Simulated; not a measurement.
**Abstraction of Cl: SiH(CH3)Cl2 + GeH2(CH3) → SiH(CH3)Cl + GeH2(CH3)Cl**

Gas-phase species: SiH(CH3)Cl2, singlet; GeH2(CH3), doublet; SiH(CH3)Cl, doublet; GeH2(CH3)Cl, singlet. A radical takes Cl: the energy is the difference in strength between the Si–Cl bond broken and the Ge–Cl bond made.

Shapes, held fixed at every level: PBE0-D4/def2-TZVP. Programs: an electronic-structure code. The zero-point and thermal change to 298 K, harmonic and unscaled (PBE0-D4/def2-TZVP), is +0.7 kJ/mol.

```tsv
level	kind	ΔH(298 K) (kJ/mol)	less CCSD(T)/def2-TZVPP
HF/def2-SVP	Hartree–Fock	+44.3	-5.1
HF/def2-TZVPP	Hartree–Fock	+44.4	-5.0
PBE-D4/def2-TZVPP	GGA	+45.1	-4.3
BHLYP-D4/def2-TZVPP	global hybrid	+50.5	+1.1
PBE0-D4/def2-TZVPP	global hybrid	+47.3	-2.1
r2SCAN0-D4/def2-TZVPP	global hybrid	+49.6	+0.2
CCSD/def2-SVP	coupled cluster or CI	+50.3	+0.9
CCSD(T)/def2-TZVPP	coupled cluster or CI	+49.4	0.0
```

The highest level, CCSD(T)/def2-TZVPP, gives ΔH(298 K) = +49.4 kJ/mol; the levels span +44.3 to +50.5. The column of differences is taken from that level and isn't an error. No measured value is set beside it here. Open shells run unrestricted. Relativity is left out for Ge. Outer-core shells of Ge are correlated, in sets that cover them unevenly.

Time and hardware: 28 timed runs behind this (inputs of 7 to 8 atoms) took 1.9 s to 1.9 min of wall time each (median 3.8 s), on 2 threads of AMD EPYC 7R13 (where recorded), plus one NVIDIA H100 GPU for one of the runs. Some hosts and some GPUs were shared with other jobs. The program was a development build.
